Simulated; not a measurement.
No, 102 electrons, occupied as [Rn] 5f14 7s1 7p1 (not the ground configuration). All-electron calculation, scalar-relativistic Kohn-Sham, SCAN, spin-polarised, spherical densities, finite nucleus; open shells are filled with parallel spins first (spin-orbit coupling, left out, can overturn this in heavy ions); meta-GGA in the generalised Kohn-Sham scheme; Fermi nuclear charge, rms radius 5.9 fm (estimated from 0.836 A^(1/3) + 0.57 fm). Program: a radial shooting solver on a logarithmic mesh with Libxc functionals.

Unscreened Slater integrals over Kohn-Sham orbitals (hartree). They are taken over the spin-up orbitals.

integral,value
"F0(7p,7p)",0.16075
"F2(7p,7p)",0.086380
"F0(7p,7s)",0.18825
"G1(7p,7s)",0.091662
"F0(7p,5f)",0.21023
"F2(7p,5f)",0.023079
"G2(7p,5f)",0.0057782
"G4(7p,5f)",0.0049921
"F0(7p,6p)",0.20649
"F2(7p,6p)",0.036077
"G0(7p,6p)",0.0059439
"G2(7p,6p)",0.0079181
"F0(7s,7s)",0.24950
"F0(7s,5f)",0.32098
"G3(7s,5f)",0.015657
"F0(7s,6p)",0.31044
"G1(7s,6p)",0.032042
"F0(5f,5f)",0.87001
"F2(5f,5f)",0.42474
"F4(5f,5f)",0.27591
"F6(5f,5f)",0.20221
"F0(5f,6p)",0.65686
"F2(5f,6p)",0.27618
"G2(5f,6p)",0.17522
"G4(5f,6p)",0.12850
"F0(6p,6p)",0.57213
"F2(6p,6p)",0.31148

Derived for the open shells (J is the average intra-shell exchange parameter used in DFT+U). 7p: J = F2/5 = 0.01728 hartree.

The run behind this took 0.36 s of wall time on one thread (processor not recorded).
